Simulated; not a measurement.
No3+, 99 electrons, occupied as [Rn] 5f12 7s1 (not the ground configuration). Calculated with a radial shooting solver on a logarithmic mesh with Libxc functionals: Dirac Kohn-Sham, PBE, spin-unpolarised, spherical densities, finite nucleus; open shells are shared between the two j in proportion to 2j + 1; Fermi nuclear charge, rms radius 5.9 fm (estimated from 0.836 A^(1/3) + 0.57 fm). Some entries of the table are withheld. Estimate them.

| orbital | occ. | eigenvalue (hartree) | <1/r> (bohr^-1) |
|---|---|---|---|
| 1s1/2 | 2 | -5494.286 | (1) |
| 2s1/2 | 2 | -1069.973 | 38.79 |
| 2p1/2 | 2 | -1037.410 | 38.91 |
| 2p3/2 | 4 | -799.0583 | 25.71 |
| 3s1/2 | 2 | -279.6254 | 13.91 |
| 3p1/2 | 2 | -264.2822 | 13.85 |
| 3p3/2 | 4 | -207.9023 | 10.34 |
| 3d3/2 | 4 | -183.7913 | 10.24 |
| 3d5/2 | 6 | -173.1334 | 9.622 |
| 4s1/2 | 2 | -76.28473 | 5.964 |
| 4p1/2 | 2 | (2) | 5.863 |
| 4p3/2 | 4 | (3) | 4.663 |
| 4d3/2 | 4 | -42.24247 | (4) |
| 4d5/2 | 6 | -39.53392 | (5) |
| 4f5/2 | 6 | -24.54524 | 4.039 |
| 4f7/2 | 8 | -23.78382 | 3.956 |
| 5s1/2 | 2 | -18.73092 | 2.718 |
| 5p1/2 | 2 | (6) | 2.609 |
| 5p3/2 | 4 | (7) | 2.147 |
| 5d3/2 | 4 | -7.18459 | 1.930 |
| 5d5/2 | 6 | -6.58336 | 1.841 |
| 6s1/2 | 2 | -3.66677 | 1.147 |
| 6p1/2 | 2 | (8) | 1.032 |
| 6p3/2 | 4 | (9) | 0.8384 |
| 5f5/2 | 5.14286 | -1.65165 | 1.365 |
| 5f7/2 | 6.85714 | -1.55682 | 1.327 |
| 7s1/2 | 1 | -1.00102 | 0.4582 |

Answer. 
(1) 1s1/2 <1/r> (bohr^-1): 149.4
(2) 4p1/2 eigenvalue (hartree): -69.06023
(3) 4p3/2 eigenvalue (hartree): -53.61840
(4) 4d3/2 <1/r> (bohr^-1): 4.491
(5) 4d5/2 <1/r> (bohr^-1): 4.272
(6) 5p1/2 eigenvalue (hartree): -15.69822
(7) 5p3/2 eigenvalue (hartree): -11.62436
(8) 6p1/2 eigenvalue (hartree): -2.72329
(9) 6p3/2 eigenvalue (hartree): -2.03746

Run time: the run behind this needed 0.2 s of wall time on one thread (processor not recorded).
